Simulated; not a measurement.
C₂H₁₂CuNSSi₂⁺, that is Cu(SMe2)(N(SiH3)2) with one electron fewer. Total charge 1; doublet. Geometry r2SCAN-D4/def2-SVP, that of the neutral singlet; atoms count from 1.

| atom | x (Å) | y (Å) | z (Å) |
| --- | --- | --- | --- |
| Cu1 | -0.033 | -0.498 | 0.315 |
| S2 | -2.145 | -0.689 | -0.062 |
| C3 | -2.281 | -0.564 | -1.874 |
| C4 | -2.836 | 0.927 | 0.418 |
| H5 | -1.737 | 0.316 | -2.245 |
| H6 | -3.342 | -0.516 | -2.159 |
| H7 | -1.831 | -1.475 | -2.291 |
| H8 | -2.273 | 1.746 | -0.052 |
| H9 | -3.898 | 0.971 | 0.133 |
| H10 | -2.747 | 1.000 | 1.510 |
| N11 | 1.765 | -0.279 | 0.578 |
| Si12 | 2.439 | 1.050 | -0.281 |
| Si13 | 2.561 | -1.349 | 1.666 |
| H14 | 2.959 | 2.155 | 0.599 |
| H15 | 1.386 | 1.676 | -1.157 |
| H16 | 3.578 | 0.673 | -1.188 |
| H17 | 3.737 | -2.057 | 1.052 |
| H18 | 1.609 | -2.412 | 2.135 |
| H19 | 3.089 | -0.675 | 2.904 |

(1) Estimate the Mulliken populations from the PBE0/def2-TZVP orbitals of the program.

(2) Where does the spin sit?

(3) And the Mayer bond orders between bonded heavy atoms (over 0.3)?

Answers

(1) 
```csv
atom,charge (e),spin (α − β),d electrons
Cu1,0.06,0.13,9.73
S2,0.16,-0.01,–
C3,-0.36,0.00,–
C4,-0.36,0.00,–
H5,0.17,0.00,–
H6,0.19,0.00,–
H7,0.18,0.00,–
H8,0.17,0.00,–
H9,0.19,0.00,–
H10,0.18,0.00,–
N11,-0.17,0.71,–
Si12,0.19,-0.03,–
Si13,0.18,-0.03,–
H14,0.05,0.06,–
H15,-0.01,0.00,–
H16,0.05,0.05,–
H17,0.05,0.05,–
H18,0.02,0.00,–
H19,0.05,0.06,–
```
Mulliken values and Mayer orders depend strongly on the basis.

(2) Summed by element: Cu 0.13, S -0.01, C 0.00, H 0.23, N 0.71, Si -0.07, of 1 unpaired in all. Largest on single atoms: N11 0.71, Cu1 0.13, H19 0.06.

(3) Cu1–S2 0.85 (2.15 Å); Cu1–N11 0.89 (1.83 Å); S2–C3 0.97 (1.82 Å); S2–C4 0.97 (1.82 Å); N11–Si12 1.03 (1.72 Å); N11–Si13 1.04 (1.72 Å).
